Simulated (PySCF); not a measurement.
Method: B3LYP-D3(BJ)/def2-TZVP // PBE-D3(BJ)/def2-SVP in PySCF. All species are isolated molecules in the gas phase. B3LYP has the VWN-RPA correlation part, as in Gaussian. 

Reference species: [Y(CH3)3] (neutral, multiplicity 1).

```yaml
coordination_number: 3
charge on the central atom (Mulliken): 1.39 e
```

Changed species: [Y(CH3)(Br)2] (2 of 3 CH3 replaced by Br; the reference has 0 of 3 CH3 replaced by Br).

Problem. What does the change do to the coordination number and charge on the central atom (Mulliken)?

Solution. the coordination number is nearly the same; the charge on the central atom (Mulliken) decreases by 0.10 e, to 1.29 e.
